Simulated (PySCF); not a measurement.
# Where the electron goes

BeMe(CCH), C₃H₄Be.
Structure used (PBE0-D3(BJ)/def2-SVP), in Å, numbered top down from 1:
```
atom  x, y, z in Å
Be1    0.0017    0.0018    0.0635
C2    -0.0060   -0.0180    1.7345
H3    -0.8468    0.5616    2.1559
H4     0.9172    0.4092    2.1649
H5    -0.0967   -1.0420    2.1389
C6     0.0052    0.0159   -1.5788
C7     0.0108    0.0303   -2.8012
H8     0.0147    0.0412   -3.8776
```

Computed with TDDFT CAM-B3LYP/def2-SVPD, vertical, gas phase, core orbitals frozen in the response (PySCF).

Frontier orbitals with the atoms that hold most of them (Löwdin shares over 4%, at most four atoms):

```csv
orbital,ε (eV),atoms
HOMO-3,-12.26,"C2 51%, H3 21%, H5 20%, H4 4%"
HOMO-2,-10.19,"C2 56%, Be1 20%, H5 7%, H3 7%"
HOMO-1,-9.54,"C6 45%, C7 45%, H8 5%, Be1 4%"
HOMO,-9.54,"C6 45%, C7 45%, H8 5%, Be1 4%"
LUMO,0.20,"Be1 45%, C6 22%, C7 19%, C2 7%"
LUMO+1,0.20,"Be1 45%, C6 22%, C7 19%, C2 7%"
LUMO+2,1.02,"Be1 58%, C2 13%, H5 7%, H3 7%"
```

Within 0.005 eV of a neighbour in this list lie HOMO-1/HOMO and LUMO/LUMO+1 (point group found: C3v); within a degenerate set the shares of single atoms can hang on how the components are chosen.

(1) How does S1 compare with the orbital gap of 9.74 eV?

Results:

(1) S1 is at 5.40 eV (f = 0.0000), 4.34 eV below the gap, made of HOMO-1/HOMO→LUMO/LUMO+1 (≥88%). Without the coupling terms of the response equations the lowest excitation would equal the gap.

Next come S2 at 5.62 eV (f 0.0000), HOMO-1/HOMO→LUMO/LUMO+1 (≥78%); S3 at 5.62 eV (f 0.0000), HOMO-1/HOMO→LUMO/LUMO+1 (≥78%); S4 at 6.87 eV (f 0.021), HOMO-2→LUMO/LUMO+1 (≥94%); S5 at 6.88 eV (f 0.021), HOMO-2→LUMO/LUMO+1 (≥94%).

Orbitals of the list HOMO-3 to LUMO+2 that lie within 0.01 eV of each other are written together with a slash and their weights summed (≥ marks a lower bound); for degenerate orbitals outside that list single weights are arbitrary.

Löwdin shares depend on the basis, the more so with diffuse functions.

Hardware: one thread, Arm Neoverse V1, shared host. Cost: 18 s of wall time.
